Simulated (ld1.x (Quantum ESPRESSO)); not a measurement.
**Building the TM potential for Ba (Z = 56) (PBE, scalar-relativistic).**

Input for ld1.x (Quantum ESPRESSO) 7.5:

```
&input
   title='Ba', zed=56., rel=1, dft='PBE', iswitch=3,
   config='[Xe] 4f-2 5d0 6s2 6p0',
   nld=4, rlderiv=4.40, eminld=-4.0, emaxld=5.0, deld=0.02
 /
 &inputp
   pseudotype=2, tm=.true., lloc=-1, rcloc=2.15,
   nlcc=.false.,
   file_pseudopw='Ba.UPF', file_wfcaegen='ae.wfc', file_wfcncgen='nc.wfc', file_beta='beta', file_chi='chi'
 /
4
5S  1  0   2.00   0.00  2.25  2.25  0.0
5P  2  1   6.00   0.00  2.85  2.85  0.0
5D  3  2   0.00   0.00  3.95  3.95  0.0
4F  4  3  -2.00   0.25  4.05  4.05  0.0
 &test
   configts(1)='5s2 5p6 5d0 6s2 6p0'
 /
```

Command:

```bash
ld1.x < Ba.in > Ba.out
```

The program printed (shortened: banner, matrices, multipoles, cross overlaps and the repeated all-electron block are left out):

```
Program LD1 v.7.5
     --------------------------- All-electron run ----------------------------

     Ba
     scalar relativistic calculation

     atomic number is 56.00
     dft =PBE   lsd =0 sic =0 latt =0  beta=0.20 tr2=1.0E-14
     Exchange-correlation= PBE
                           (   1   4   3   4   0   0   0)
     mesh =1251 r(mesh) =  99.44933 a.u. xmin = -7.00 dx = 0.01250
     1 Ry =  13.60569312 eV, c = 137.03599908

     n l     nl                  e(Ry)          e(Ha)          e(eV)
     1 0     1S 1( 2.00)     -2738.5853     -1369.2927    -37260.3516
     2 0     2S 1( 2.00)      -432.8599      -216.4299     -5889.3583
     2 1     2P 1( 6.00)      -388.1370      -194.0685     -5280.8732
     3 0     3S 1( 2.00)       -91.3707       -45.6853     -1243.1616
     3 1     3P 1( 6.00)       -77.0351       -38.5175     -1048.1154
     4 0     4S 1( 2.00)       -17.9264        -8.9632      -243.9009
     4 1     4P 1( 6.00)       -13.3031        -6.6515      -180.9974
     3 2     3D 1(10.00)       -56.2210       -28.1105      -764.9254
     5 0     5S 1( 2.00)        -2.4750        -1.2375       -33.6742
     5 1     5P 1( 6.00)        -1.3771        -0.6885       -18.7362
     4 2     4D 1(10.00)        -6.5915        -3.2957       -89.6816
     5 2     5D 1( 0.00)        -0.1483        -0.0742        -2.0184
     6 0     6S 1( 2.00)        -0.2374        -0.1187        -3.2298
     6 1     6P 1( 0.00)        -0.0914        -0.0457        -1.2431

     final scf error:  4.6E-15 reached in  24 iterations

     Etot =  -16271.136493 Ry,   -8135.568246 Ha, -221380.089882 eV

     Ekin =   17177.543448 Ry,    8588.771724 Ha,  233712.384758 eV
     Encl =  -39371.507813 Ry,  -19685.753907 Ha, -535676.653095 eV
     Eh   =    6317.763271 Ry,    3158.881635 Ha,   85957.548284 eV
     Exc  =    -394.935398 Ry,    -197.467699 Ha,   -5373.369828 eV

     normalization and overlap integrals

     s(1S/1S) =  1.000000  <r> =   0.0256  <r2> =    0.0009  r(max) =   0.0164
     s(2S/2S) =  1.000000  <r> =   0.1097  <r2> =    0.0142  r(max) =   0.0930
     s(2P/2P) =  1.000000  <r> =   0.0962  <r2> =    0.0113  r(max) =   0.0742
     s(3S/3S) =  1.000000  <r> =   0.2919  <r2> =    0.0974  r(max) =   0.2657
     s(3P/3P) =  1.000000  <r> =   0.2899  <r2> =    0.0975  r(max) =   0.2591
     s(4S/4S) =  1.000000  <r> =   0.6739  <r2> =    0.5124  r(max) =   0.6217
     s(4P/4P) =  1.000000  <r> =   0.7155  <r2> =    0.5822  r(max) =   0.6535
     s(3D/3D) =  1.000000  <r> =   0.2666  <r2> =    0.0839  r(max) =   0.2148
     s(5S/5S) =  1.000000  <r> =   1.6386  <r2> =    3.0189  r(max) =   1.4728
     s(5P/5P) =  1.000000  <r> =   1.9202  <r2> =    4.1873  r(max) =   1.6689
     s(4D/4D) =  1.000000  <r> =   0.8004  <r2> =    0.7442  r(max) =   0.6957
     s(5D/5D) =  1.000000  <r> =   3.5600  <r2> =   15.5520  r(max) =   2.4897
     s(6S/6S) =  1.000000  <r> =   4.7902  <r2> =   25.9466  r(max) =   4.1564
     s(6P/6P) =  1.000000  <r> =   6.4470  <r2> =   47.4223  r(max) =   5.4040

     ------------------------ End of All-electron run ------------------------

     --------------------- Generating NC pseudopotential ---------------------

      Generating local potential from pseudized AE potential:
      Matching radius rcloc =   2.1500

      Local pseudo, rcloc= 2.170 Estimated cut-off energy=     5.31 Ry

      Wfc   5S  rcut= 2.225  Using Troullier-Martins method

      Wfc   5P  rcut= 2.857  Using Troullier-Martins method

      Wfc   5D  rcut= 3.954  Using Troullier-Martins method

      Wfc   4F  rcut= 4.054  Using Troullier-Martins method

     ------------------- End of pseudopotential generation -------------------

     Computing logarithmic derivative in   4.39698
     Computing logarithmic derivative in   4.39698
     Computing the partial wave expansion
     R is outside the sphere for l=    0 j= 0.00
     R is outside the sphere for l=    1 j= 0.00
     R is outside the sphere for l=    2 j= 0.00
     R is outside the sphere for l=    3 j= 0.00

     ---------------------- Testing the pseudopotential ----------------------

     Ba
     scalar relativistic calculation

     atomic number is 56.00   valence charge is 10.00
     dft =PBE   lsd =0 sic =0 latt =0  beta=0.20 tr2=1.0E-14
     mesh =1251 r(mesh) =  99.44933 xmin = -7.00 dx = 0.01250

     n l     nl             e AE (Ry)        e PS (Ry)    De AE-PS (Ry)
     1 0     5S   1( 2.00)       -2.47501       -2.47501        0.00000
     2 1     5P   1( 6.00)       -1.37708       -1.37709        0.00000
     3 2     5D   1( 0.00)       -0.14835       -0.14835       -0.00000
     2 0     6S   1( 2.00)       -0.23738       -0.25023        0.01284  !
     3 1     6P   1( 0.00)       -0.09137       -0.09346        0.00209

     eps = 9.5E-15  iter = 20

     Etot =  -16271.136493 Ry,   -8135.568246 Ha, -221380.089882 eV
     Etotps =   -51.701904 Ry,     -25.850952 Ha,    -703.440244 eV

     Ekin =      11.891301 Ry,       5.945650 Ha,     161.789386 eV
     Encl =    -104.617240 Ry,     -52.308620 Ha,   -1423.390068 eV
     Ehrt =      40.082506 Ry,      20.041253 Ha,     545.350276 eV
     Ecxc =      -7.058806 Ry,      -3.529403 Ha,     -96.039950 eV
     Epseu=       8.000336 Ry,       4.000168 Ha,     108.850111 eV

     ---------------------- End of pseudopotential test ----------------------
```

Generation and configuration tests took about 3 s on one core of a shared server CPU.

Transferability test of the new file with ld1.x, input:

```
&input
   title='Ba', zed=56., rel=1, dft='PBE', iswitch=2,
   config='[Xe] 4f-2 5d0 6s2 6p0'
 /
 &test
   file_pseudo='Ba.UPF', nconf=8,
   configts(1)='5s2 5p6 5d0 6s2 6p0',
   configts(2)='5s2 5p6 5d0 6s1 6p0',
   configts(3)='5s2 5p6 5d0 6s0 6p0',
   configts(4)='5s2 5p6 5d0 6s1.5 6p0',
   configts(5)='5s2 5p6 5d0 6s0 6p1',
   configts(6)='5s2 5p6 5d0.5 6s1.5 6p0',
   configts(7)='5s2 5p6 5d1 6s1 6p0',
   configts(8)='5s1 5p6 5d0 6s2 6p0'
 /
```

```bash
ld1.x < Ba.test.in > Ba.test.out
```

Pseudopotential blocks of its output, shortened (energy terms left out):

```
     ---------------------- Testing the pseudopotential ----------------------

     n l     nl             e AE (Ry)        e PS (Ry)    De AE-PS (Ry)
     1 0     5S   1( 2.00)       -2.47501       -2.47501        0.00000
     2 1     5P   1( 6.00)       -1.37708       -1.37709        0.00000
     3 2     5D   1( 0.00)       -0.14835       -0.14835       -0.00000
     2 0     6S   1( 2.00)       -0.23738       -0.25023        0.01284  !
     3 1     6P   1( 0.00)       -0.09137       -0.09346        0.00209

     eps = 9.6E-15  iter = 20

     Etot =  -16271.136493 Ry,   -8135.568246 Ha, -221380.089881 eV
     Etotps =   -51.701904 Ry,     -25.850952 Ha,    -703.440244 eV

     ---------------------- End of pseudopotential test ----------------------

          ---------------------- Testing the pseudopotential ----------------------

     n l     nl             e AE (Ry)        e PS (Ry)    De AE-PS (Ry)
     1 0     5S   1( 2.00)       -2.89147       -2.90514        0.01367  !
     2 1     5P   1( 6.00)       -1.79045       -1.80318        0.01273  !
     3 2     5D   1( 0.00)       -0.51980       -0.52795        0.00815  !
     2 0     6S   1( 1.00)       -0.55743       -0.58216        0.02473  !
     3 1     6P   1( 0.00)       -0.36654       -0.37485        0.00831  !

     eps = 9.9E-15  iter = 13

     Etot =  -16270.742401 Ry,   -8135.371201 Ha, -221374.727994 eV
     Etotps =   -51.289530 Ry,     -25.644765 Ha,    -697.829604 eV
     dEtot_ae =       0.394091 Ry
     dEtot_ps =       0.412374 Ry,   Delta E=      -0.018283 Ry

     ---------------------- End of pseudopotential test ----------------------

          ---------------------- Testing the pseudopotential ----------------------

     n l     nl             e AE (Ry)        e PS (Ry)    De AE-PS (Ry)
     1 0     5S   1( 2.00)       -3.37958       -3.41698        0.03740  !
     2 1     5P   1( 6.00)       -2.27161       -2.30616        0.03455  !
     3 2     5D   1( 0.00)       -0.94884       -0.97133        0.02250  !
     2 0     6S   1( 0.00)       -0.90720       -0.95320        0.04600  !
     3 1     6P   1( 0.00)       -0.65975       -0.68286        0.02311  !

     eps = 5.2E-15  iter = 19

     Etot =  -16270.008742 Ry,   -8135.004371 Ha, -221364.746053 eV
     Etotps =   -50.521739 Ry,     -25.260869 Ha,    -687.383272 eV
     dEtot_ae =       1.127751 Ry
     dEtot_ps =       1.180166 Ry,   Delta E=      -0.052415 Ry

     ---------------------- End of pseudopotential test ----------------------

          ---------------------- Testing the pseudopotential ----------------------

     n l     nl             e AE (Ry)        e PS (Ry)    De AE-PS (Ry)
     1 0     5S   1( 2.00)       -2.67327       -2.67920        0.00594  !
     2 1     5P   1( 6.00)       -1.57418       -1.57978        0.00561  !
     3 2     5D   1( 0.00)       -0.32586       -0.32943        0.00357
     2 0     6S   1( 1.50)       -0.39253       -0.41050        0.01796  !
     3 1     6P   1( 0.00)       -0.22389       -0.22844        0.00455

     eps = 8.6E-15  iter = 19

     Etot =  -16270.979487 Ry,   -8135.489744 Ha, -221377.953717 eV
     Etotps =   -51.537229 Ry,     -25.768614 Ha,    -701.199721 eV
     dEtot_ae =       0.157005 Ry
     dEtot_ps =       0.164675 Ry,   Delta E=      -0.007670 Ry

     ---------------------- End of pseudopotential test ----------------------

          ---------------------- Testing the pseudopotential ----------------------

     n l     nl             e AE (Ry)        e PS (Ry)    De AE-PS (Ry)
     1 0     5S   1( 2.00)       -2.97136       -2.99819        0.02683  !
     2 1     5P   1( 6.00)       -1.86732       -1.89198        0.02465  !
     3 2     5D   1( 0.00)       -0.57754       -0.59241        0.01486  !
     2 0     6S   1( 0.00)       -0.60009       -0.63051        0.03042  !
     3 1     6P   1( 1.00)       -0.40920       -0.42228        0.01309  !

     eps = 6.5E-16  iter = 13

     Etot =  -16270.551345 Ry,   -8135.275673 Ha, -221372.128542 eV
     Etotps =   -51.081494 Ry,     -25.540747 Ha,    -694.999136 eV
     dEtot_ae =       0.585148 Ry
     dEtot_ps =       0.620410 Ry,   Delta E=      -0.035262 Ry

     ---------------------- End of pseudopotential test ----------------------

          ---------------------- Testing the pseudopotential ----------------------

     n l     nl             e AE (Ry)        e PS (Ry)    De AE-PS (Ry)
     1 0     5S   1( 2.00)       -2.42468       -2.43388        0.00920  !
     2 1     5P   1( 6.00)       -1.33108       -1.33871        0.00763  !
     3 2     5D   1( 0.50)       -0.12135       -0.12468        0.00333
     2 0     6S   1( 1.50)       -0.21974       -0.23376        0.01403  !
     3 1     6P   1( 0.00)       -0.08168       -0.08483        0.00316

     eps = 9.0E-15  iter = 29

     Etot =  -16271.089625 Ry,   -8135.544812 Ha, -221379.452209 eV
     Etotps =   -51.649103 Ry,     -25.824551 Ha,    -702.721842 eV
     dEtot_ae =       0.046868 Ry
     dEtot_ps =       0.052802 Ry,   Delta E=      -0.005934 Ry

     ---------------------- End of pseudopotential test ----------------------

          ---------------------- Testing the pseudopotential ----------------------

     n l     nl             e AE (Ry)        e PS (Ry)    De AE-PS (Ry)
     1 0     5S   1( 2.00)       -2.38248       -2.39861        0.01613  !
     2 1     5P   1( 6.00)       -1.29245       -1.30583        0.01338  !
     3 2     5D   1( 1.00)       -0.09938       -0.10497        0.00559  !
     2 0     6S   1( 1.00)       -0.20491       -0.21970        0.01478  !
     3 1     6P   1( 0.00)       -0.07404       -0.07796        0.00392

     eps = 2.4E-15  iter = 19

     Etot =  -16271.038618 Ry,   -8135.519309 Ha, -221378.758235 eV
     Etotps =   -51.593084 Ry,     -25.796542 Ha,    -701.959667 eV
     dEtot_ae =       0.097874 Ry
     dEtot_ps =       0.108820 Ry,   Delta E=      -0.010946 Ry

     ---------------------- End of pseudopotential test ----------------------

          ---------------------- Testing the pseudopotential ----------------------

     n l     nl             e AE (Ry)        e PS (Ry)    De AE-PS (Ry)
     1 0     5S   1( 1.00)       -3.24599       -3.20771       -0.03828  !
     2 1     5P   1( 6.00)       -2.10082       -2.07070       -0.03012  !
     3 2     5D   1( 0.00)       -0.71146       -0.69155       -0.01992  !
     2 0     6S   1( 2.00)       -0.66534       -0.69153        0.02619  !
     3 1     6P   1( 0.00)       -0.43880       -0.43995        0.00115

     eps = 9.6E-15  iter = 23

     Etot =  -16268.284845 Ry,   -8134.142422 Ha, -221341.291238 eV
     Etotps =   -48.866422 Ry,     -24.433211 Ha,    -664.861544 eV
     dEtot_ae =       2.851648 Ry
     dEtot_ps =       2.835482 Ry,   Delta E=       0.016166 Ry

     ---------------------- End of pseudopotential test ----------------------
```
